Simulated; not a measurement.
`CC(C)C(C)C(C)C` + `S[SiH2][SeH]` → `C[Se][SiH2]S` + `CC(C)CC(C)C`  (substitution at a C–C bond)

Calculated with an electronic-structure code (gas phase, PBE0-D4/def2-TZVP geometries, no zero-point term in ΔE). CCSD(T)/CBS adds triple-zeta CCSD(T) − MP2 to the extrapolated MP2 energy (def2 sets, frozen cores). DFT in def2-TZVPP. B3LYP here is the variant with VWN-RPA as its local correlation; programs differ in this. For Se outer-core shells are correlated without core-valence functions, which leaves a few kJ/mol of doubt a bond. Scalar relativity is left out up to krypton. One conformer a species, not always the lowest.

`CC(C)C(C)C(C)C`:

Z-matrix (Å, degrees):
```
C
C 1 1.525
H 1 1.093 2 110.1
H 1 1.090 2 113.0 3 120.4
H 1 1.093 2 111.1 3 -118.6
C 2 1.546 1 114.9 3 -172.9
C 2 1.524 1 109.3 3 62.2
H 2 1.098 1 107.7 3 -54.1
C 6 1.523 2 112.8 1 -37.7
C 6 1.540 2 113.0 1 92.8
H 6 1.098 2 105.7 1 -153.6
H 7 1.095 2 110.9 1 66.6
H 7 1.093 2 111.3 1 -52.8
H 7 1.093 2 111.4 1 -173.4
H 9 1.092 6 112.3 2 70.1
H 9 1.091 6 111.3 2 -169.1
H 9 1.093 6 110.9 2 -50.0
C 10 1.523 6 111.6 2 171.6
C 10 1.523 6 115.0 2 -62.1
H 10 1.098 6 105.4 2 55.6
H 18 1.093 10 110.7 6 -169.1
H 18 1.094 10 111.5 6 -49.0
H 18 1.093 10 111.5 6 71.5
H 19 1.091 10 112.1 6 62.5
H 19 1.094 10 111.7 6 -59.0
H 19 1.093 10 110.2 6 -178.0
```

`S[SiH2][SeH]`:

Cartesian coordinates in Å:
```
S -1.765 -0.031 -1.134
Si -0.302 -0.159 0.406
Se 1.723 -0.618 -0.536
H -1.143 0.968 -1.784
H -0.171 1.093 1.191
H -0.795 -1.252 1.277
H 2.453 -0.001 0.581
```

`C[Se][SiH2]S`:

Z-matrix (Å, degrees):
```
C
Se 1 1.957
H 1 1.088 2 109.7
H 1 1.088 2 106.5 3 -118.9
H 1 1.088 2 110.1 3 122.1
Si 2 2.261 1 97.0 3 -52.5
S 6 2.138 2 113.4 1 56.8
H 6 1.484 2 112.4 1 -59.3
H 6 1.483 2 105.0 1 -179.9
H 7 1.344 6 94.4 2 57.6
```

`CC(C)CC(C)C`:

```xyz
23

C    -1.871   -0.140    0.992
C    -1.026   -0.804   -0.086
C    -1.250   -2.309   -0.089
C     0.461   -0.499    0.076
C     0.870    0.972    0.060
C     0.455    1.671   -1.227
C     2.371    1.096    0.275
H    -2.925   -0.407    0.881
H    -1.550   -0.465    1.988
H    -1.801    0.949    0.959
H    -1.352   -0.418   -1.059
H    -2.303   -2.555   -0.249
H    -0.948   -2.747    0.868
H    -0.667   -2.797   -0.875
H     0.803   -0.946    1.020
H     1.013   -1.017   -0.719
H     0.373    1.477    0.897
H    -0.629    1.677   -1.362
H     0.896    1.173   -2.096
H     0.794    2.710   -1.234
H     2.681    0.619    1.209
H     2.683    2.143    0.312
H     2.920    0.615   -0.541
```

```
             level  ΔE (kJ/mol)  difference from CCSD(T)/CBS
            PBE-D4        -19.0                         -5.6
         r2SCAN-D4        -16.8                         -3.4
           PBE0-D4        -16.5                         -3.1
          B3LYP-D4        -18.5                         -5.1
           ωB97X-V        -13.2                          0.2
           ωB97M-V        -12.6                          0.8
            B2PLYP        -21.0                         -7.6
               PBE        -23.6                        -10.2
            r2SCAN        -18.5                         -5.1
              PBE0        -20.5                         -7.1
             B3LYP        -25.2                        -11.8
     HF/def2-TZVPP        -24.3                        -10.9
    MP2/def2-TZVPP        -14.3                         -0.9
SCS-MP2/def2-TZVPP        -16.1                         -2.7
   CCSD/def2-TZVPP        -13.0                          0.4
CCSD(T)/def2-TZVPP        -12.4                          1.0
     HF/def2-QZVPP        -24.1                        -10.7
    MP2/def2-QZVPP        -14.8                         -1.4
SCS-MP2/def2-QZVPP        -16.6                         -3.2
      HF/CBS(def2)        -24.1                        -10.7
     MP2/CBS(def2)        -15.2                         -1.8
    CCSD/CBS(def2)        -14.0                         -0.6
       CCSD(T)/CBS        -13.4                            0
```

Largest T1 diagnostic among the species: 0.010.

The D4 term adds +6.7 kJ/mol with B3LYP and +4.0 kJ/mol with PBE0; it sums over pairs of atoms, weighted by their polarisabilities, and B3LYP, whose exchange is more repulsive, gets the larger term. In def2-TZVPP, CCSD(T) changes the Hartree–Fock value by +11.9 kJ/mol (the triples alone add +0.6 kJ/mol) and MP2 changes it by +10.0 kJ/mol. From PBE to PBE0 (25 % exact exchange), in def2-TZVPP and without D4, ΔE moves by +3.0 kJ/mol.

CCSD(T)/CBS has its own doubt, a few kJ/mol and more with outer-core shells, so smaller differences from it don't rank the levels.

Wall times of runs on species here (7 to 26 atoms): PBE-D4/def2-TZVPP single point (4 runs), 2.3 to 8 s each on 2 to 6 threads, plus one NVIDIA H100 GPU for 2 of the runs; B3LYP-D4/def2-TZVPP single point (4 runs), 2.7 to 12 s each on 2 to 6 threads, plus one NVIDIA H100 GPU for 2 of the runs; B97M-V/def2-TZVPP single point (3 runs), 3.4 to 12 s each on 2 to 6 threads, plus one NVIDIA H100 GPU for 2 of the runs; wB97M-V/def2-TZVPP single point (4 runs), 3.2 to 15 s each on 2 to 6 threads, plus one NVIDIA H100 GPU for 2 of the runs; PBE0-D4/def2-TZVP relaxation (4 runs), 7.5 to 47 s each on 2 to 6 threads, plus one NVIDIA H100 GPU for 2 of the runs; PBE0-D4/def2-TZVP vibrational analysis, 1.9 min on 2 threads. The processor was Arm Neoverse V1 (where recorded). Some hosts and some GPUs were shared, so the times are rough. The program was a development build.
